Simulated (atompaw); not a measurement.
thallium (Tl): PAW (atompaw) pseudisation with PBE, scalar-relativistic reference atom.

* Element: thallium
* Generator: atompaw 4.2.0.5
* Type: PAW
* Functional: PBE
* Relativity: scalar-relativistic
* Frozen core: [Kr] 4d10 4f14
* Valence charge: 21
* Reference configuration: 5s2 5p6 5d10 6s1.75 6p1.25
* Partial waves: 5s (bound): rc 1.70 bohr; 6s (bound): rc 1.75 bohr; 5p (bound): rc 1.30 bohr; 6p (bound): rc 1.75 bohr; 5d (bound): rc 1.50 bohr; 5d channel at 0.75 Ry: rc 1.75 bohr; 5f channel at -0.2 Ry: rc 1.75 bohr; 5f channel at 0.65 Ry: rc 1.75 bohr
* Local potential: troulliermartins scheme with l = 4 at 0 Ry, radius 1.35 bohr
* Core correction: smooth core density matched at 1.25 bohr
* Augmentation charge: sinc compensation charge, radius 1.70 bohr; PAW radius 1.75 bohr; waves and projectors: custom rrkj vanderbiltortho

All-electron outer shells of the reference configuration (PBE, scalar-relativistic, ld1.x):

```json
{"shell": "4d", "level (eV)": "-375.53", "outermost node (bohr)": "0.19", "outermost maximum (bohr)": "0.39"}
{"shell": "5s", "level (eV)": "-131.51", "outermost node (bohr)": "0.46", "outermost maximum (bohr)": "0.80"}
{"shell": "4f", "level (eV)": "-114.53", "outermost node (bohr)": "–", "outermost maximum (bohr)": "0.36"}
{"shell": "5p", "level (eV)": "-76.61", "outermost node (bohr)": "0.50", "outermost maximum (bohr)": "0.91"}
{"shell": "5d", "level (eV)": "-15.97", "outermost node (bohr)": "0.53", "outermost maximum (bohr)": "1.11"}
{"shell": "6s", "level (eV)": "-9.88", "outermost node (bohr)": "1.04", "outermost maximum (bohr)": "2.08"}
{"shell": "6p", "level (eV)": "-2.58", "outermost node (bohr)": "1.23", "outermost maximum (bohr)": "2.87"}
```

Question: Does the generator finish with these settings?

Answer: No. atompaw 4.2.0.5 stopped with "atompaw: The overlap operator has at least one negative eigenvalue!": the overlap operator built from these waves and projectors is not positive definite.

Cost: the atompaw run behind this lasted 25 s of wall time on one thread (processor not recorded).
